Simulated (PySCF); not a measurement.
C₆H₉Br.
Cartesian coordinates in Å at the GFN2-xTB level; atoms count from 1:
```
atom  x, y, z in Å
C1    -2.512    1.033    0.133
C2    -1.473    0.386    0.593
C3    -0.933   -0.871    1.109
Br4   -0.900   -2.434   -0.038
C5    -0.025    0.313    0.826
C6     0.942    0.311   -0.340
C7     2.240   -0.404    0.020
H8    -3.490    0.580    0.095
H9    -2.431    2.048   -0.221
H10   -1.117   -1.176    2.130
H11    0.372    0.804    1.710
H12    1.153    1.346   -0.620
H13    0.477   -0.177   -1.198
H14    2.927   -0.384   -0.821
H15    2.044   -1.443    0.275
H16    2.719    0.076    0.870
```

The closed-shell SCF was solved with PySCF and density fitting under several settings on one GFN2-xTB geometry (grid level 2 and gas phase unless stated).

```tsv
settings	basis functions	SCF cycles	E (Eh)	HOMO (eV)	LUMO (eV)	dipole (D)
PBE0/pcSseg-1	188	12	-2807.2575	-7.45	-0.86	1.79
PBE0/def2-SVPD	233	11	-2807.0997	-7.48	-0.99	1.90
HSE06/pcseg-1, fitting basis def2-universal-jkfit	156	10	-2807.2151	-7.06	-1.24	1.78
PBE0/pcSseg-1, energy threshold 1e-08 Eh, damping 0.1 at the start, DIIS from the seventh cycle	188	14	-2807.2575	-7.45	-0.86	1.79
```

Q: Estimate the rows for these settings: (1) OPBE/STO-3G; (2) BHandHLYP/STO-3G, start guess atom, fitting basis def2-qzvpp-jkfit; (3) PBE/pcseg-1.

A: 
| settings | basis functions | SCF cycles | E (Eh) | HOMO (eV) | LUMO (eV) | dipole (D) |
| --- | --- | --- | --- | --- | --- | --- |
| OPBE/STO-3G | 57 | 12 | -2778.0567 | -3.71 | 1.17 | 1.41 |
| BHandHLYP/STO-3G, start guess atom, fitting basis def2-qzvpp-jkfit | 57 | 9 | -2777.1453 | -6.15 | 3.78 | 1.47 |
| PBE/pcseg-1 | 156 | 13 | -2807.1044 | -6.19 | -1.80 | 1.68 |

Q: Over all rows, what range does the HOMO–LUMO gap span?

A: From 4.39 eV (PBE/pcseg-1) to 9.93 eV (BHandHLYP/STO-3G, start guess atom, fitting basis def2-qzvpp-jkfit). The functional of the narrowest has no exact exchange, that of the widest 50 % exact exchange.

Q: And the dipole moment?

A: From 1.41 D (OPBE/STO-3G) to 1.90 D (PBE0/def2-SVPD); the largest is 1.35 times the smallest, and the median is 1.78 D.

Q: Compare two rows with the functional PBE0: PBE0/pcSseg-1, energy threshold 1e-08 Eh, damping 0.1 at the start, DIIS from the seventh cycle and PBE0/def2-SVPD. Which energy is lower, and by how much?

A: PBE0/pcSseg-1, energy threshold 1e-08 Eh, damping 0.1 at the start, DIIS from the seventh cycle (188 functions) lies 0.1578 Eh or 99 kcal/mol below PBE0/def2-SVPD (233 functions). The smaller set gives the lower energy; the two sets aren't nested, so the variational bound doesn't order them by size.

Cycle counts include a coarse-grid stage where the run had one.

One conformer stands for the species.

Wall times with 16 atoms in the input: BHandHLYP/STO-3G indirect spin-spin coupling, 7.4 s; OPBE/STO-3G indirect spin-spin coupling, 8.4 s; PBE/pcseg-1 indirect spin-spin coupling, 26 s; PBE0/pcSseg-1 NMR shielding (2 runs), 29 to 34 s each; HSE06/pcseg-1 NMR shielding, 35 s; TDDFT PBE0/def2-SVPD, 44 s. They ran on one thread of Intel Xeon Platinum 8488C. This isn't a like-for-like benchmark. The hosts were shared, so the times are rough.
